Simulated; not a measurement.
An input meant for Ge₂₅SbH₃₄⁺, a doped nanocrystal cut from the lattice of germanium (Sb on an inner site) (charge 1, singlet).

```yaml
crystal:
  periodic: [false, false, false]
  atoms:
    - {symbol: Ge, position_ang: [-1.371766, -2.039643, 0.881157]}
    - {symbol: Ge, position_ang: [0.614411, -2.241834, -0.848801]}
    - {symbol: Ge, position_ang: [-0.911474, 1.068046, -2.803608]}
    - {symbol: Ge, position_ang: [0.772504, -0.705781, -3.073271]}
    - {symbol: Ge, position_ang: [-1.290436, -0.595816, -1.153417]}
    - {symbol: Ge, position_ang: [-1.436920, 0.866206, 1.231660]}
    - {symbol: Ge, position_ang: [0.557308, -0.484098, 0.785684]}
    - {symbol: Ge, position_ang: [0.785394, 1.089700, -1.109718]}
    - {symbol: Ge, position_ang: [-1.039090, -0.917502, 2.774376]}
    - {symbol: Ge, position_ang: [0.611018, 1.283408, 2.591907]}
    - {symbol: Ge, position_ang: [2.737845, -0.679276, -1.075476]}
    - {symbol: Ge, position_ang: [2.203291, 1.329025, 0.888890]}
    - {symbol: Ge, position_ang: [-2.040562, -1.443266, -0.159339]}
    - {symbol: Ge, position_ang: [-1.831257, 0.379658, -2.271661]}
    - {symbol: Ge, position_ang: [-2.345577, -0.013004, 2.256664]}
    - {symbol: Ge, position_ang: [-0.260549, -1.660210, -1.717450]}
    - {symbol: Ge, position_ang: [-0.312280, -1.624418, 1.597997]}
    - {symbol: Ge, position_ang: [1.656200, -1.578292, -0.023315]}
    - {symbol: Ge, position_ang: [-0.127453, 0.115785, -3.560130]}
    - {symbol: Ge, position_ang: [-0.025324, 2.230253, -2.343295]}
    - {symbol: Ge, position_ang: [1.585113, 0.146988, -1.865938]}
    - {symbol: Sb, position_ang: [-0.408211, 0.600880, -0.046663]}
    - {symbol: Ge, position_ang: [-0.564648, 2.114769, 2.250482]}
    - {symbol: Ge, position_ang: [1.373174, 0.386406, 1.639513]}
    - {symbol: Ge, position_ang: [1.563653, 1.978851, -0.291687]}
    - {symbol: Ge, position_ang: [0.007664, 0.093477, 3.509790]}
    - {symbol: H, position_ang: [-2.334391, -2.659429, 1.771002]}
    - {symbol: H, position_ang: [-1.079594, -3.288862, 0.560754]}
    - {symbol: H, position_ang: [1.370094, -2.747914, -1.385132]}
    - {symbol: H, position_ang: [0.129935, -3.291496, -0.390894]}
    - {symbol: H, position_ang: [-1.404496, 1.857698, -3.954614]}
    - {symbol: H, position_ang: [1.338202, -1.341240, -3.106372]}
    - {symbol: H, position_ang: [-2.454150, 1.357743, 0.808654]}
    - {symbol: H, position_ang: [-1.384180, -1.725409, 3.869385]}
    - {symbol: H, position_ang: [1.057574, 1.985425, 3.054682]}
    - {symbol: H, position_ang: [2.830979, -1.328759, -1.370136]}
    - {symbol: H, position_ang: [3.434339, -0.149124, -0.456027]}
    - {symbol: H, position_ang: [2.968614, 0.897242, 0.601767]}
    - {symbol: H, position_ang: [2.468040, 1.989832, 1.729734]}
    - {symbol: H, position_ang: [-2.557693, -1.795995, -0.775588]}
    - {symbol: H, position_ang: [-2.604938, -0.620226, 0.302226]}
    - {symbol: H, position_ang: [-2.767861, -0.216306, -2.470243]}
    - {symbol: H, position_ang: [-2.379518, 0.907191, -1.478688]}
    - {symbol: H, position_ang: [-2.648089, -0.674076, 2.213436]}
    - {symbol: H, position_ang: [-2.412172, 0.478692, 2.932365]}
    - {symbol: H, position_ang: [-0.914120, -2.297215, -2.220159]}
    - {symbol: H, position_ang: [0.311029, -2.066697, 2.186239]}
    - {symbol: H, position_ang: [2.219372, -1.858327, 0.690213]}
    - {symbol: H, position_ang: [-0.657151, -0.424594, -4.074433]}
    - {symbol: H, position_ang: [0.543199, 0.659260, -4.817934]}
    - {symbol: H, position_ang: [0.513001, 2.810944, -2.575413]}
    - {symbol: H, position_ang: [-0.614319, 2.502712, -1.751700]}
    - {symbol: H, position_ang: [2.159046, 0.566175, -2.857523]}
    - {symbol: H, position_ang: [-0.201604, 2.413510, 1.544847]}
    - {symbol: H, position_ang: [-1.025108, 2.300630, 2.995494]}
    - {symbol: H, position_ang: [1.945216, -0.188603, 2.126999]}
    - {symbol: H, position_ang: [1.139020, 2.615816, 0.076575]}
    - {symbol: H, position_ang: [2.212913, 2.826853, -0.861829]}
    - {symbol: H, position_ang: [-0.531767, 0.566145, 4.209569]}
    - {symbol: H, position_ang: [0.709435, -0.391377, 4.512104]}
basis:
  gaussian: {orbitals: def2-mTZVP, fitting: {mean_field: def2-universal-jkfit}}
total_charge: 1
hamiltonian: {xc: {name: PBEsol}, pseudopotentials: {relativity: none}}
```

```sh
$ dft run in.yaml --threads 11 --pin off --events-out ev --progress --plain --max-ram 110592MiB --backend cuda --devices 0, --max-vram 75GiB
```

It prints (some lines left out):

```
Functional definition: PBEsol
7480 factors; integrals over basis functions are off by at most 6.7e-1 eV
mean field evaluation 1: about -1417899.0048 eV, gradient 2.0e2 eV
mean field evaluation 2: about -1416684.7533 eV, gradient 7.8e2 eV
mean field evaluation 4: about -1417723.4295 eV, gradient 3.2e2 eV
mean field evaluation 8: about -1417972.4527 eV, gradient 7.2e0 eV
mean field evaluation 16: about -1417972.5589 eV, gradient 1.0e0 eV
mean field evaluation 32: about -1417971.7179 eV, gradient 3.7e0 eV
mean field -1417972.56108596 eV, -52109.5304835865 hartree, gradient 3.9e-5 eV, S^2 0.000000; 2 other end points of the search recorded, 0 dependent functions left out
reference -1417972.56116119 eV, -52109.5304863512 hartree; 428, 428 occupied and 610, 610 virtual orbitals, 7480 factors
Total energy: -1417972.56116119 eV, -52109.5304863512 hartree
```

(1) Something in this input is off. What?

Answers

(1) The geometry is squeezed to about two thirds of its size. Self-consistency was reached. The result belongs to that input, not to the species as meant.

Cost: the calculation behind this (60 atoms in its input) needed 9.5 s (wall time) on one NVIDIA H100 GPU, with 11 threads of AMD EPYC 7R13. The host was shared, and the program was a development build.
